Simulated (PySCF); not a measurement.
Compound: Pd(PH3)2(C2Me2), C4H12P2Pd (singlet state).
Z-matrix (Å and degrees, PBE0-D3(BJ)/def2-SVP geometry), rows numbered from 1:
```
Pd
P   1  2.3026
H   2  1.4259  1  120.92
H   2  1.4266  1  121.84  3  -119.41
H   2  1.4266  1  122.37  3   119.85
P   1  2.3026  2  105.37  3    71.52
H   6  1.4259  1  120.59  2    68.14
H   6  1.4264  1  122.21  2   -51.47
H   6  1.4264  1  122.14  2  -172.41
C   1  2.0851  2  109.73  3  -108.94
C  10  1.4719  1  134.06  2    -1.50
C  10  1.2684  1   72.33  2   179.26
C  12  1.4721  1  134.06 10  -179.69
H  11  1.1013 10  111.08  1    60.72
H  11  1.1025 10  111.53  1  -178.60
H  11  1.1012 10  111.00  1   -57.94
H  13  1.1027 12  111.50  1  -178.52
H  13  1.1012 12  110.97  1    60.82
H  13  1.1012 12  111.13  1   -57.90
```

Theory: PBE0-D3(BJ)/def2-SVP geometry optimisation, gas phase, def2 core potentials past Kr in PySCF 2.14.0.

Masses are those of the commonest isotopes; rigid-rotor values at the optimised geometry. The values belong to one conformer.

What are A, B and C (cm⁻¹)?

Ia = 386.74, Ib = 460.28, Ic = 831.73 u·Å²; 505379 MHz·u·Å²/I gives 1307, 1098 and 607.6 MHz, that is A = 0.04359, B = 0.03662, C = 0.02027 cm⁻¹.

Classify the top.

An asymmetric top: κ = (2 × 1098 − 1307 − 607.6)/(1307 − 607.6) = 0.40.

Is it planar, by Δ = Ic − Ia − Ib?

Not planar: Δ = Ic − Ia − Ib = -15.29 u·Å². For a rigid frame Δ = −2 Σ m c², so Σ m c² = 7.65 u·Å² lies off the ab plane: 7.62 from hydrogen and 0.03 from heavier atoms. The atom farthest from that plane is 1.17 Å away.

Give the other two planar moments, Paa and Pbb, and the rms extents of the mass along the axes.

Paa = Σ m a² = (Ib + Ic − Ia)/2 = 452.64 and Pbb = Σ m b² = (Ia + Ic − Ib)/2 = 379.09 u·Å². With the mass M = 227.94 u, the rms extents √(P/M) along a, b and c are 1.41, 1.29, 0.18 Å.

Predict some low-J microwave lines.

The dipole components are |μa| = 1.45 D, |μb| = 0.02 D, |μc| = 0.02 D. The squared components, which scale the intensities, stand as 1.00 : 0.00 : 0.00 (a : b : c). Some lines, for components of 0.1 D or more:

| type | branch | J(Ka,Kc) | MHz | lower level (cm⁻¹) |
| --- | --- | --- | --- | --- |
| a | Q | 2(2,0) ← 2(2,1) | 335 | 0.231 |
| a | Q | 1(1,0) ← 1(1,1) | 490 | 0.064 |
| a | Q | 3(2,1) ← 3(2,2) | 1197 | 0.402 |
| a | Q | 2(1,1) ← 2(1,2) | 1471 | 0.161 |
| a | R | 1(0,1) ← 0(0,0) | 1706 | 0.000 |
| a | Q | 3(1,2) ← 3(1,3) | 2755 | 0.302 |
| a | R | 2(1,2) ← 1(1,1) | 2921 | 0.064 |
| a | R | 2(0,2) ← 1(0,1) | 3076 | 0.057 |
| a | R | 2(1,1) ← 1(1,0) | 3902 | 0.080 |
| a | R | 3(1,3) ← 2(1,2) | 4210 | 0.161 |
| a | R | 3(0,3) ← 2(0,2) | 4255 | 0.159 |
| a | R | 3(2,2) ← 2(2,1) | 5117 | 0.231 |
| a | R | 3(1,2) ← 2(1,1) | 5494 | 0.210 |
| a | R | 3(2,1) ← 2(2,0) | 5979 | 0.242 |

PBE0-D3(BJ)/def2-SVP frequencies: not computed here. These are rigid-rotor constants of the computed structure; measured ground-state constants (B0) also hold zero-point vibration. A rigid rotor knows nothing of internal rotation, which can split or shift real lines.

The run took 17 min wall on an Intel Xeon at 2.70 GHz with one thread, on a shared host, and the process peaked at 0.81 GiB of memory. This is the geometry optimisation.
